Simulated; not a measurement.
Reactions of `F[SiH](F)[GeH3]`.

Computed with an electronic-structure code on PBE0-D4/def2-TZVP structures; ΔE is electronic, products minus reactants. CCSD(T)/CBS is the MP2 limit (def2-TZVPP, def2-QZVPP) plus CCSD(T) − MP2 in def2-TZVPP, frozen cores. This one scheme is used for every species. DFT in def2-TZVPP. For Ge outer-core shells are correlated without core-valence functions, which leaves a few kJ/mol of doubt a bond. Scalar relativity is left out up to krypton. Each species was taken in one conformer, which may not be the lowest.

| reaction | CCSD(T)/CBS(def2) (kcal/mol) |
| --- | --- |
| `F[SiH](F)[GeH3]` + `N[SiH](F)F` → `F[SiH](F)[NH][GeH3]` + `F[SiH2]F` | -1.6 |
| `F[SiH](F)[GeH3]` + `FB(S)Cl` → `F[SiH](S)[GeH3]` + `FB(F)Cl` | 1.3 |
| `F[SiH](F)[GeH3]` + `F[SiH](F)F` → `F[SiH](F)[Si](F)(F)F` + GeH₄ | 9.4 |
| `F[SiH](F)[GeH3]` + dimethylamine → `C[N](C)[GeH3]` + `F[SiH2]F` | ? |
| `F[SiH](F)[GeH3]` + acetic acid → `CC(=O)[O][GeH3]` + `F[SiH2]F` | ? |
| `F[SiH](F)[GeH3]` + `C[SiH2]C` → `C[SiH](C)[GeH3]` + `F[SiH2]F` | -3.2 |
| `F[SiH](F)[GeH3]` + H–F → `F[SiH](F)F` + GeH₄ | ? |
| `F[SiH](F)[GeH3]` + `CN[SiH2]O` → `CN([SiH2]O)[SiH](F)F` + GeH₄ | -20.2 |
| `F[SiH](F)[GeH3]` + `[CH3][Al]1[CH]=[CH]1` → `C[SiH](F)[GeH3]` + `[F][Al]1[CH]=[CH]1` | -5.5 |
| `F[SiH](F)[GeH3]` + BH₃ → `B[SiH](F)F` + GeH₄ | 7.2 |

(1) Fill in the missing values. (Best estimate.)

Largest T1 diagnostic: 0.015, for `CC(=O)O`.

## Answers

(1) Computed: `F[SiH](F)[GeH3]` + dimethylamine → `C[N](C)[GeH3]` + `F[SiH2]F`: +0.9 kcal/mol; `F[SiH](F)[GeH3]` + acetic acid → `CC(=O)[O][GeH3]` + `F[SiH2]F`: -7.0 kcal/mol; `F[SiH](F)[GeH3]` + H–F → `F[SiH](F)F` + GeH₄: -37.1 kcal/mol.

Wall-clock times of runs on species here (2 to 14 atoms): PBE0-D4/def2-TZVPP single point (24 runs), 0.15 to 3.7 s each on 2 to 4 threads, plus one NVIDIA H100 GPU for 2 of the runs; PBE0-D4/def2-TZVP vibrational analysis (20 runs), 1.2 s to 3.4 min each on 2 to 4 threads. They ran on various AMD EPYC, Arm Neoverse and Intel Xeon processors (where recorded). Some hosts and some GPUs were shared, so the times are rough. The program was a development build.
